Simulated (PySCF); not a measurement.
Structure problem from calculated spectra and properties.

Elements present: C, H, P and S. Monoisotopic mass: 160.0476 u.

* 13C NMR: chemical shifts (computed TMS as zero) by class: 157.5 (1 C), 151.3 (1 C), 145.2 (1 C), 130.1 (1 C), 37.6 (1 C), 26.9 (1 C), 7.4 (1 C) ppm [GIAO PBE0/pcSseg-1]
* Dipole: 4.26 D [PBE0/pcSseg-1]
* NMR, other nuclei: isotropic shieldings of nuclei other than C and H, by class: 290 (1 P), 758 (1 S) ppm [GIAO PBE0/pcSseg-1]
* Rotational structure: rotational constants A, B, C: 1.166, 1.079, 0.934 GHz [GFN2-xTB]
* 1H NMR: chemical shifts (computed TMS as zero) by class: 7.12 (1 H), 6.71 (1 H), 6.57 (1 H), 6.07 (1 H), 5.37 (1 H), 2.24 (3 H), 1.89 (1 H), 1.66 (1 H), 1.26 (3 H) ppm [GIAO PBE0/pcSseg-1]

Gas-phase values; electronic properties from PySCF, density fitting. Levels stand in brackets. Geometry: GFN2-xTB, one conformer, isolated molecule. GFN2-xTB frequencies show an imaginary mode (60i cm⁻¹), so this geometry is no minimum at that level. NMR values are class means; diastereotopic atoms form classes of their own.

Task: Which formula fits the mass and the elements?

Result: C7H13PS (calculated 160.0476). No other formula that holds each of these elements comes within 0.0003 u with a fitting electron parity and a possible valence count.

Task: What is the compound? Reason from the data.

Result: Numbering: `[CH2:1]=[CH:2][P@:3](=[S:4])([CH2:5][CH3:6])[C:7](=[CH2:8])[CH3:9]`. 7 carbons fall into 7 classes; from least to most shielded: fully substituted alkene carbon [C7] (157.5 ppm), alkene CH carbon [C2] (151.3 ppm), terminal =CH2 carbon [C1] (145.2 ppm), terminal =CH2 carbon [C8] (130.1 ppm), sp3 carbon bound to phosphorus [C5] (37.6 ppm), allylic carbon [C9] (26.9 ppm), methyl carbon [C6] (7.4 ppm). Hydrogen classes from least to most shielded: 1 H on an alkene CH carbon, C2 (7.12 ppm), 1 H on a terminal =CH2 carbon, C1 (6.71 ppm), 1 H on a terminal =CH2 carbon, C1 (6.57 ppm), 1 H on a terminal =CH2 carbon, C8 (6.07 ppm), 1 H on a terminal =CH2 carbon, C8 (5.37 ppm), 3 H on an allylic carbon, C9 (2.24 ppm, a mean of values up to 0.9 ppm apart in this geometry), 1 H on an sp3 carbon bound to phosphorus, C5 (1.89 ppm), 1 H on an sp3 carbon bound to phosphorus, C5 (1.66 ppm), 3 H on a methyl carbon, C6 (1.26 ppm, a mean of values up to 1.3 ppm apart in this geometry). The other shieldings belong to: 290 ppm, phosphorus bonded to 3 C and S [P3]; 758 ppm, sulfur bonded to P [S4]. The optimised geometry has point group C1 and is an asymmetric top. Structure: `C=C[P@](=S)(CC)C(=C)C`. Computed isomers that give other values at the same levels: `CC1=C(C)[P@@](C)(=S)CC1` (13C chemical shifts (computed TMS as zero) by class: 153.6 (1 C), 138.0 (1 C), 38.3 (1 C), 37.3 (1 C), 25.4 (1 C), 19.3 (1 C), 10.1 (1 C) ppm); `CC1=C(C)CP(C)(=S)C1` (13C chemical shifts (computed TMS as zero) by class: 135.8 (2 C), 50.5 (2 C), 22.3 (1 C), 18.8 (2 C) ppm); `CCC1=CCC[P@]1(C)=S` (13C chemical shifts (computed TMS as zero) by class: 154.9 (1 C), 143.3 (1 C), 41.1 (1 C), 32.3 (1 C), 28.5 (1 C), 27.7 (1 C), 15.3 (1 C) ppm). The assignments are read from this structure; whether some other isomer fits the data as well wasn't checked. The mirror image fits equally.

The values belong to the conformer `[CH2:1]=[CH:2][P@:3](=[S:4])([CH2:5][CH3:6])[C:7](=[CH2:8])[CH3:9]`: C1–C2–P3–S4 -50°, C2–P3–C5–C6 -179°, C2–P3–C7–C8 36°.

Cost: 4 timed runs behind this (PBE0/pcSseg-1 NMR shielding; inputs of 22 atoms) needed 90 s to 2.3 min of wall time each, on one thread of Arm Neoverse N1 (where recorded). Some hosts were shared, so the times are rough.
